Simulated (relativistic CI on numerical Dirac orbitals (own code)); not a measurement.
Inner-shell lines of Fm⁶⁴⁺

These numbers are calculated, not measured: Dirac-Coulomb-Breit CI, orbitals from a KLI potential per configuration, model QED, unscaled Slater integrals (own radial code, finite nucleus).

Configuration list (outside the closed core [Ar] 4s2 4p6): 3d¹⁰, 3d⁹4f, 3d⁹5p, 3d⁹5f. Levels of other configurations are missing.

The table holds the strongest lines. The upper levels have an inner-shell vacancy. Auger decay, open to those above the ionisation limit, is not computed, and radiative decays to configurations outside the model are missing too. Absolute energies can be off by a few tenths of a per cent, so close lines can change order. LS names give the leading component, which can be well under half, for lower levels too. Brackets number the levels in order of energy.

```tsv
E (eV)	Upper	Lower	A (s⁻¹)	gA (s⁻¹)
4324.7	3d⁹4f ³P°1 [3]	3d¹⁰ ¹S0 [1]	2.01e+12	6.04e+12
4395.7	3d⁹4f ¹P°1 [13]	3d¹⁰ ¹S0 [1]	1.02e+15	3.07e+15
4634.4	3d⁹4f ¹P°1 [19]	3d¹⁰ ¹S0 [1]	1.31e+15	3.92e+15
5520.9	3d⁹5p ¹P°1 [26]	3d¹⁰ ¹S0 [1]	1.33e+13	3.99e+13
5576.8	3d⁹5p ³D°1 [29]	3d¹⁰ ¹S0 [1]	1.48e+13	4.43e+13
5793.3	3d⁹5p ³P°1 [31]	3d¹⁰ ¹S0 [1]	2.54e+12	7.63e+12
5822.0	3d⁹5f ³P°1 [35]	3d¹⁰ ¹S0 [1]	1.27e+12	3.82e+12
5853.9	3d⁹5f ¹P°1 [45]	3d¹⁰ ¹S0 [1]	5.26e+14	1.58e+15
6108.6	3d⁹5f ¹P°1 [49]	3d¹⁰ ¹S0 [1]	4.70e+14	1.41e+15
```

The calculation behind this took 0.24 s of wall time on one thread (processor not recorded).
